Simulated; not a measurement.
CH₃NH₂ + `O[SiH2]CS` → `CSC[SiH2]O` + NH₃  (substitution at a C–N bond)

Gas-phase electronic energies from the program, PBE0-D4/def2-TZVP geometries. CCSD(T)/CBS adds triple-zeta CCSD(T) − MP2 to the extrapolated MP2 energy (def2 sets, frozen cores). This one scheme is used for every species. DFT in def2-TZVPP. B3LYP here is the variant with VWN-RPA as its local correlation; programs differ in this. HSE06 is defined as in plane-wave codes. Each species was taken in one conformer, which may not be the lowest.

| level | ΔE (kJ/mol) | difference from CCSD(T)/CBS |
| --- | --- | --- |
| PBE-D4 | -40.0 | -0.2 |
| BLYP-D4 | -38.9 | 0.9 |
| B97M-V | -38.8 | 1.0 |
| PBE0-D4 | -38.3 | 1.5 |
| B3LYP-D4 | -37.2 | 2.6 |
| r2SCANh-D4 | -39.0 | 0.8 |
| BHLYP-D4 | -34.9 | 4.9 |
| ωB97X-V | -35.2 | 4.6 |
| PBE | -35.5 | 4.3 |
| HSE06 | -34.2 | 5.6 |
| LC-ωPBE | -32.7 | 7.1 |
| MP2/def2-SVP | -25.6 | 14.2 |
| CCSD(T)/def2-SVP | -20.5 | 19.3 |
| MP2/def2-QZVPP | -43.8 | -4.0 |
| HF/CBS(def2) | -22.7 | 17.1 |
| CCSD/CBS(def2) | -36.9 | 2.9 |
| CCSD(T)/CBS | -39.8 | 0 |

Largest T1 diagnostic among the species: 0.011.

In def2-TZVPP, CCSD(T) changes the Hartree–Fock value by −13.3 kJ/mol (the triples alone add −3.0 kJ/mol) and MP2 changes it by −18.9 kJ/mol. At CCSD(T), def2-SVP lies +19.3 kJ/mol from the extrapolated value and def2-TZVPP +4.0 kJ/mol.

CCSD(T)/CBS has its own doubt, a few kJ/mol and more with outer-core shells, so smaller differences from it don't rank the levels.

Wall times of runs on species here (4 to 13 atoms): BLYP-D4/def2-TZVPP single point (4 runs), 0.46 to 2.6 s each; LC-wPBE/def2-TZVPP single point (3 runs), 0.75 to 3.4 s each; B97M-V/def2-TZVPP single point (4 runs), 1.2 to 9.5 s each; PBE0-D4/def2-TZVP vibrational analysis (4 runs), 7.5 s to 3.4 min each. They ran on 2 to 4 threads of AMD EPYC 7B13 or AMD EPYC 7R13 (where recorded). Some hosts were shared with other jobs. The program was a development build.
